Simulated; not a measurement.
Pulling on the N3–H4 bond in GeH3N (SMILES [NH2][GeH]) (multiplicity 1 held, fragments rigid). Energies count from the point at 1.008 Å.
Geometry at that point (charge 0, multiplicity 1):
```xyz
5

Ge    -0.142     0.240     0.312
H     -0.500     1.346    -0.797
N      0.516    -0.921    -0.939
H      0.559    -0.754    -1.932
H      0.885    -1.825    -0.685
```

R- and RO- levels are restricted; in cc, def2 and unpolarised 6-31G sets they are followed outwards from rest. Active spaces are followed from a long bond inwards. Levels need not reach the same state.

Correlated levels freeze the cores. Filled d and f shells under p-block atoms count as core.

Run with an electronic-structure code (Gaussian orbitals).

R-PBE/cc-pVTZ gives 130.64 kcal/mol for the energy at R = 3.227 Å.

Problem. Predict the shift from PBE, with its sign, for: R-r2SCAN/cc-pVTZ, R-B3LYP/cc-pVTZ, R-wB97X-V/cc-pVTZ, R-MP2/cc-pVTZ, R-CCSD(T)/cc-pVTZ, SC-NEVPT2 on CASSCF(2,2)/cc-pVTZ, FIC-MRCISD+Q on CASSCF(2,2)/cc-pVTZ.

Solution. R-r2SCAN/cc-pVTZ 10.05; R-B3LYP/cc-pVTZ 14.80; R-wB97X-V/cc-pVTZ 43.78; R-MP2/cc-pVTZ 10.01; R-CCSD(T)/cc-pVTZ -26.06; SC-NEVPT2 on CASSCF(2,2)/cc-pVTZ -10.10; FIC-MRCISD+Q on CASSCF(2,2)/cc-pVTZ -13.77 kcal/mol. 4 of 7 lie above PBE; the widest gap is to R-wB97X-V/cc-pVTZ. This far out, restricted CCSD(T) breaks down and falls well below both multireference levels: its value is a failure of the method, not the bond's true energy.

Doubts at one or more of the structures used: a restricted determinant that unrestricted orbitals would lower (R-PBE/cc-pVTZ, R-r2SCAN/cc-pVTZ, R-B3LYP/cc-pVTZ, R-wB97X-V/cc-pVTZ, R-MP2/cc-pVTZ, R-CCSD(T)/cc-pVTZ); other coupled-cluster roots lie near (R-CCSD(T)/cc-pVTZ); T1 above 0.05 (R-CCSD(T)/cc-pVTZ).

The program is an electronic-structure code.
